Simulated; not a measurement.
Ionisation ladder of iridium, from Ir66+ to Ir76+. Each ion is in the ground configuration listed by NIST, and IE = E(next ion) - E(this ion), with E = 0 for the bare nucleus. Method: Dirac Kohn-Sham, PBE, spin-unpolarised, spherical densities, point nucleus; open shells are shared between the two j in proportion to 2j + 1; computed with a radial shooting solver on a logarithmic mesh with Libxc functionals.

| species | configuration | E (hartree) | IE, Delta-SCF (eV) | <r> HOMO (bohr) | IE, NIST (eV) | kind | error (eV) |
|---|---|---|---|---|---|---|---|
| Ir66+ | [Ne] 3s1 | -12393.5561 | 7870.7 | 0.173 | 7850 | theory | +20.7 |
| Ir67+ | [Ne] | -12104.3136 | 17649.8 | 0.0671 | 17040 | theory | +609.8 |
| Ir68+ | [He] 2s2 2p5 | -11455.6944 | 18015.3 | 0.0666 | 17390 | theory | +625.3 |
| Ir69+ | [He] 2s2 2p4 | -10793.6444 | 18382.6 | 0.0662 | 17770 | theory | +612.6 |
| Ir70+ | [He] 2s2 2p3 | -10118.0968 | 18751.2 | 0.0658 | 18120 | theory | +631.2 |
| Ir71+ | [He] 2s2 2p2 | -9429.0014 | 19120.6 | 0.0655 | 20210 | theory | -1089.4 |
| Ir72+ | [He] 2s2 2p1 | -8726.3323 | 19489.7 | 0.0651 | 20650 | theory | -1160.3 |
| Ir73+ | [He] 2s2 | -8010.1004 | 21283 | 0.0699 | 21200 | theory | +83.0 |
| Ir74+ | [He] 2s1 | -7227.9648 | 21594 | 0.0696 | 21556.6 | theory | +37.5 |
| Ir75+ | [He] | -6434.3945 | 86921 | 0.0173 | 86442.4 | theory | +478.1 |
| Ir76+ | 1s1 | -3240.1227 | 88168 | 0.0173 | 88114 | theory | +54.6 |

Reference values: NIST Atomic Spectra Database (exp. = measured, semi-emp. = semi-empirical, theory = theoretical value adopted there). Errors are taken from the NIST values before rounding. The ionisation energy per charge of the ion left behind rises most, in proportion, at Ir75+ ([He]), from 287.92 to 1143.7 eV. Spin polarisation and multiplet splitting are left out, so open shells lie too high by an amount that depends on their filling. Sharing an open shell by 2j + 1 raises it above the true ground level by a part of the spin-orbit splitting, which enters the differences from NIST. Nuclear size, the Breit interaction and QED, all absent here, shift the 1s and 2s values of heavy ions.

Beside tabulated values, note that spin-unpolarised runs miss the spin-polarisation part of the exchange energy of open shells.

Time and hardware: 11 timed runs behind this needed 0.02 to 0.04 s of wall time each (median 0.03 s), on one thread (processor not recorded).
